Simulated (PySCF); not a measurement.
F6Te, charge -1, doublet, at a GFN2-xTB geometry (a state made from the parent by changing its charge; the spin is typed, not shown lowest) (all electrons, no relativity) (in this run its highest filled SCF level lies above zero, so its values depend strongly on the basis, on diffuse functions most of all); PBE/STO-3G (PySCF).

A correct input:

Input for PySCF:
```python
from pyscf import gto, scf, dft

mol = gto.Mole()
mol.atom = '''
    F    -0.140929   -1.200828   -1.830938
    Te   -0.114108   -0.132515    0.024204
    F     1.768169   -0.159069   -0.422855
    F     0.684413   -1.276004    1.648508
    F    -0.129365    1.323913   -1.249419
    F     0.458168    1.270398    1.227478
    F    -1.981166    0.807230    0.487384
'''
mol.basis = 'sto-3g'
mol.charge = -1
mol.spin = 1
mol.verbose = 4
mol.build()

mf = dft.UKS(mol)
mf.xc = 'pbe'
mf.kernel()
```

It converges to -7137.98694 Eh.

Edit:
```diff
 mol.atom = '''
-    F    -0.140929   -1.200828   -1.830938
-    Te   -0.114108   -0.132515    0.024204
-    F     1.768169   -0.159069   -0.422855
-    F     0.684413   -1.276004    1.648508
-    F    -0.129365    1.323913   -1.249419
-    F     0.458168    1.270398    1.227478
-    F    -1.981166    0.807230    0.487384
+F    -0.26631761   -2.26923540   -3.45997224
+Te   -0.21563223   -0.25041677    0.04573863
+F     3.34135462   -0.30059649   -0.79908095
+F     1.29335339   -2.41129724    3.11522790
+F    -0.24446455    2.50183325   -2.36106054
+F     0.86581123    2.40070435    2.31959671
+F    -3.74386198    1.52544396    0.92102145
 '''
```

What does the program do after this edit?

Coordinates in bohr were typed where the program reads ångström. The run doesn't converge: `SCF not converged.`.

Edit:
```diff
 mf.xc = 'pbe'
+mf.grids.level = 0
 mf.kernel()
```

What does the program do after this edit?

grids.level = 0 is too coarse. The run ends without an error, but with the wrong result: -7138.09876 Eh against -7137.98694 Eh for the correct input (-70.2 kcal/mol). Signs: electrons on the grid 107.045 in place of 107.000.

Edit:
```diff
 mol.atom = '''
-    F    -0.140929   -1.200828   -1.830938
-    Te   -0.114108   -0.132515    0.024204
-    F     1.768169   -0.159069   -0.422855
-    F     0.684413   -1.276004    1.648508
-    F    -0.129365    1.323913   -1.249419
-    F     0.458168    1.270398    1.227478
-    F    -1.981166    0.807230    0.487384
+F    -0.14092921   -1.20082766   -1.83093846
+Te   -0.11410766   -0.13251485    0.02420384
+F     1.76816872   -0.15906881   -0.42285543
+F     0.68441314   -1.27600355    1.64850761
+F    -0.12936507    1.32391314   -1.24941943
+F    -0.12936507    1.32391314   -1.24941943
+F     0.45816757    1.27039803    1.22747772
+F    -1.98116644    0.80723018    0.48738356
 '''
```

Predict the outcome of the edited job.

The line of atom 5 was pasted twice. The program stops before any SCF cycle: `RuntimeError: Electron number 116 and spin 1 are not consistent`.

Edit:
```diff
-mf = dft.UKS(mol)
+mf = dft.RKS(mol)
 mf.xc = 'pbe'
```

What happens when this is run?

A restricted method was typed for an open shell. The run ends without an error, but with the result of another method (restricted open-shell): -7137.98611 Eh against -7137.98694 Eh for the correct input (0.520 kcal/mol). Signs: <S^2> 0.75 in place of 0.76.
